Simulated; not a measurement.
Consider the substitution at a C–Si bond: `O[SiH](S)CF` + `C[SiH](O)F` → `C[SiH](F)OCF` + `O[SiH2]S`.

Program: an electronic-structure code. Geometries: PBE0-D4/def2-TZVP. ΔE: electronic, gas phase. CCSD(T)/CBS is the MP2 limit (def2-TZVPP, def2-QZVPP) plus CCSD(T) − MP2 in def2-TZVPP, frozen cores. DFT in def2-TZVPP. B3LYP here is the variant with VWN-RPA as its local correlation; programs differ in this. One conformer a species, not always the lowest.

```json
{"level": "revPBE-D4", "ΔE (kJ/mol)": "35.5", "difference from CCSD(T)/CBS": "-0.6"}
{"level": "BLYP-D4", "ΔE (kJ/mol)": "32.2", "difference from CCSD(T)/CBS": "-3.9"}
{"level": "B97M-V", "ΔE (kJ/mol)": "32.0", "difference from CCSD(T)/CBS": "-4.1"}
{"level": "B3LYP-D4", "ΔE (kJ/mol)": "30.8", "difference from CCSD(T)/CBS": "-5.3"}
{"level": "BHLYP-D4", "ΔE (kJ/mol)": "27.2", "difference from CCSD(T)/CBS": "-8.9"}
{"level": "ωB97X-V", "ΔE (kJ/mol)": "28.7", "difference from CCSD(T)/CBS": "-7.4"}
{"level": "PBE-QIDH", "ΔE (kJ/mol)": "32.3", "difference from CCSD(T)/CBS": "-3.8"}
{"level": "PBE", "ΔE (kJ/mol)": "34.2", "difference from CCSD(T)/CBS": "-1.9"}
{"level": "r2SCANh", "ΔE (kJ/mol)": "32.3", "difference from CCSD(T)/CBS": "-3.8"}
{"level": "BHLYP", "ΔE (kJ/mol)": "25.5", "difference from CCSD(T)/CBS": "-10.6"}
{"level": "CAM-B3LYP", "ΔE (kJ/mol)": "27.5", "difference from CCSD(T)/CBS": "-8.6"}
{"level": "LC-ωPBE", "ΔE (kJ/mol)": "33.7", "difference from CCSD(T)/CBS": "-2.4"}
{"level": "HF/def2-SVP", "ΔE (kJ/mol)": "-1.0", "difference from CCSD(T)/CBS": "-37.1"}
{"level": "SCS-MP2/def2-TZVPP", "ΔE (kJ/mol)": "29.5", "difference from CCSD(T)/CBS": "-6.6"}
{"level": "CCSD/def2-TZVPP", "ΔE (kJ/mol)": "29.4", "difference from CCSD(T)/CBS": "-6.7"}
{"level": "HF/def2-QZVPP", "ΔE (kJ/mol)": "14.5", "difference from CCSD(T)/CBS": "-21.6"}
{"level": "CCSD(T)/CBS", "ΔE (kJ/mol)": "36.1", "difference from CCSD(T)/CBS": "0"}
```

Largest T1 diagnostic among the species: 0.012.

In def2-TZVPP, CCSD(T) changes the Hartree–Fock value by +16.1 kJ/mol (the triples alone add +1.2 kJ/mol) and MP2 changes it by +20.3 kJ/mol. At CCSD(T), def2-SVP lies −27.2 kJ/mol from the extrapolated value and def2-TZVPP −5.5 kJ/mol. From BLYP to BHLYP (50 % exact exchange), in def2-TZVPP and without D4, ΔE moves by −4.5 kJ/mol.

CCSD(T)/CBS has its own doubt, a few kJ/mol and more with outer-core shells, so smaller differences from it don't rank the levels.

Wall-clock times of runs on species here (7 to 12 atoms): revPBE-D4/def2-TZVPP single point (4 runs), 1.9 to 3.2 s each; PBE-D4/def2-TZVPP single point (4 runs), 2.3 to 3.9 s each; BHLYP-D4/def2-TZVPP single point (4 runs), 2.6 to 5.5 s each; wB97X-V/def2-TZVPP single point (4 runs), 6.5 to 13 s each; MP2/def2-QZVPP single point (4 runs), 17 to 23 s each; PBE0-D4/def2-TZVP vibrational analysis (4 runs), 1.8 to 2.9 min each. They ran on 2 to 4 threads of AMD EPYC 7571 or Arm Neoverse V2 (where recorded). Some hosts were shared with other jobs. The program was a development build.
